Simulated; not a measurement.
Values are calculated unless marked as measured or tabulated.
Species: La+. Configuration: [Xe] 5d2. Level of theory: scalar-relativistic Kohn-Sham, exchange-only B88, spin-polarised, spherical densities, finite nucleus; open shells are filled with parallel spins first (spin-orbit coupling, left out, can overturn this in heavy ions); Fermi nuclear charge, rms radius 4.855 fm (a radial shooting solver on a logarithmic mesh with Libxc functionals).

Radial electron density D(r) = 4 pi r^2 rho(r):

| r (bohr) | D(r) (e/bohr) | spin D(r) |
|---|---|---|
| 0.004052 | 23.25 | -0.000220 |
| 0.004717 | 28.41 | -0.000268 |
| 0.005491 | 34.29 | -0.000324 |
| 0.006393 | 40.79 | -0.000386 |
| 0.007442 | 47.73 | -0.000454 |
| 0.008664 | 54.80 | -0.000527 |
| 0.01017 | 61.89 | -0.000610 |
| 0.01184 | 67.73 | -0.000696 |
| 0.01378 | 72.09 | -0.000795 |
| 0.01604 | 74.49 | -0.000919 |
| 0.01867 | 74.66 | -0.00109 |
| 0.02174 | 72.79 | -0.00133 |
| 0.02531 | 69.69 | -0.00168 |
| 0.02946 | 66.72 | -0.00214 |
| 0.0343 | 65.60 | -0.00265 |
| 0.03993 | 67.87 | -0.00304 |
| 0.04649 | 74.06 | -0.00291 |
| 0.05455 | 83.61 | -0.00151 |
| 0.06351 | 92.60 | 0.00194 |
| 0.07393 | 97.75 | 0.00832 |
| 0.08607 | 96.35 | 0.0180 |
| 0.1002 | 88.66 | 0.0303 |
| 0.1167 | 78.61 | 0.0429 |
| 0.1358 | 72.02 | 0.0519 |
| 0.1581 | 72.78 | 0.0533 |
| 0.184 | 79.19 | 0.0448 |
| 0.2143 | 84.15 | 0.0279 |
| 0.2514 | 79.49 | 0.00843 |
| 0.2927 | 64.26 | -0.00140 |
| 0.3408 | 45.37 | 0.00636 |
| 0.3967 | 32.39 | 0.0348 |
| 0.4618 | 29.62 | 0.0769 |
| 0.5376 | 32.97 | 0.113 |
| 0.6259 | 34.59 | 0.119 |
| 0.7286 | 30.32 | 0.0804 |
| 0.8483 | 22.13 | 0.0150 |
| 0.9875 | 14.53 | -0.0276 |
| 1.15 | 10.11 | 0.0110 |
| 1.349 | 8.325 | 0.172 |
| 1.571 | 7.425 | 0.411 |
| 1.828 | 6.106 | 0.645 |
| 2.129 | 4.372 | 0.788 |
| 2.478 | 2.737 | 0.799 |
| 2.885 | 1.552 | 0.696 |
| 3.358 | 0.8374 | 0.532 |
| 3.91 | 0.4450 | 0.358 |
| 4.551 | 0.2300 | 0.211 |
| 5.299 | 0.1096 | 0.106 |
| 6.218 | 0.04305 | 0.0427 |
| 7.239 | 0.01453 | 0.0145 |
| 8.427 | 0.003866 | 0.00386 |
| 9.81 | 0.0007773 | 0.000777 |
| 11.42 | 0.0001127 | 0.000113 |

D(r) has 4 maxima, at r = 0.0175, 0.0776, 0.219, 0.606 bohr, and minima at 0.0338, 0.145, 0.447 bohr, inside which lie 1.96, 11.21, 28.96 electrons.

Cost: the run behind this took 0.37 s of wall time on one thread (processor not recorded).
